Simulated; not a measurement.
Reactions of `O[BH][AlH2]`.

Computed with an electronic-structure code on PBE0-D4/def2-TZVP structures; ΔE is electronic, products minus reactants. CCSD(T)/CBS adds triple-zeta CCSD(T) − MP2 to the extrapolated MP2 energy (def2 sets, frozen cores). This one scheme is used for every species, atoms too. Functionals use def2-TZVPP. B3LYP here is the variant with VWN-RPA as its local correlation; programs differ in this. Open shells (•) are unrestricted, without spin–orbit coupling. Spin–orbit coupling would lower the free atoms: a little for Al, B, O. def2 core potentials past Kr. For Te outer-core shells are correlated without core-valence functions, so the limit isn't a true one: a few kJ/mol of doubt a bond, and 10 to 20 or more in all where bonds break to atoms. One conformer a species, not always the lowest.

```tsv
reaction	B3LYP-D4 (kJ/mol)	r2SCAN-D4 (kJ/mol)	PBE0-D4 (kJ/mol)
`O[BH][AlH2]` + `[NH2][AlH2]` → `[AlH2][NH][AlH2]` + `BO`	-140	-141	-130
`O[BH][AlH2]` → Al• + B• + 4 H• + O•	2203	2210	2181
`O[BH][AlH2]` + `C[SiH2]BN` → `C[SiH2]B[NH][AlH2]` + `BO`	-114	-112	-102
`O[BH][AlH2]` + CH₃NH₂ → `CNBO` + `[AlH3]`	-166	-167	-160
`O[BH][AlH2]` + `CCO` → `CC[O][AlH2]` + `BO`	-185	-183	-169
`O[BH][AlH2]` + `O[SiH3]` → `[AlH2][BH]O[SiH3]` + H₂O	3	7	5
`O[BH][AlH2]` + H₂Te → `OB[TeH]` + `[AlH3]`	-87	-92	-86
`O[BH][AlH2]` + `[SiH3]N[SiH3]` → `OBN([SiH3])[SiH3]` + `[AlH3]`	-153	-154	-147
`O[BH][AlH2]` + `N[SiH3]` → `OBN[SiH3]` + `[AlH3]`	-161	-161	-154
```

Task: Give the CCSD(T)/CBS values in the same order. (Estimate.)

Result: Computed: -142, 2201, -115, -162, -182, 1, -91, -153, -159 kJ/mol.

Largest T1 diagnostic: 0.018, for Al•.

Wall-clock times of runs on species here (3 to 14 atoms): PBE0-D4/def2-TZVPP single point (20 runs), 0.2 to 6.5 s each; r2SCAN-D4/def2-TZVPP single point (20 runs), 0.45 to 12 s each; PBE0-D4/def2-TZVP relaxation (20 runs), 0.8 to 80 s each; PBE0-D4/def2-TZVP vibrational analysis (18 runs), 0.8 s to 3.3 min each. They ran on 2 to 4 threads of various AMD EPYC, Arm Neoverse and Intel Xeon processors (where recorded). Some hosts were shared, so the times are rough. The program was a development build.
